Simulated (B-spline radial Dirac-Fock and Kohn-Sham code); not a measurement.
# Elastic scattering of 3 keV electrons by the free americium atom

Model: relativistic (Dirac) partial waves in the static field of the Dirac-Fock atom with Furness-McCarthy exchange, without polarisation or absorption potentials. Program: a radial finite-basis atomic code.

```
θ (°)  dσ/dΩ (Å²/sr)  Sherman function
    0            137             0.000
    1            116             0.000
    2           77.0             0.000
    3           46.2             0.000
    5           17.8             0.000
    7           7.94             0.000
   10           2.85             0.002
   15          0.886             0.006
   20          0.405             0.005
   25          0.222            -0.009
   30          0.134            -0.029
   40         0.0627            -0.032
   50         0.0375             0.062
   60         0.0233             0.145
   70         0.0136             0.062
   80        0.00924            -0.229
   90         0.0108            -0.259
  100         0.0149            -0.060
  110         0.0155             0.114
  120        0.00963             0.305
  130        0.00217             0.677
  140        0.00471            -0.400
  150         0.0263            -0.193
  160         0.0638            -0.095
  170          0.100            -0.041
  180          0.115             0.000
```

The total elastic cross section is 2.27 Å², the first transport cross section 0.268 Å² and the second, weighted with (3/2) sin²θ, 0.282 Å². The mean deflection is ⟨1 − cos θ⟩ = 0.118, and 4.9 % of the collisions scatter beyond 90°.

On this grid of angles the cross section has minima near 80°, 130°.

Values without a named source are computed, but for edge energies of neutral atoms, which are taken from tables.
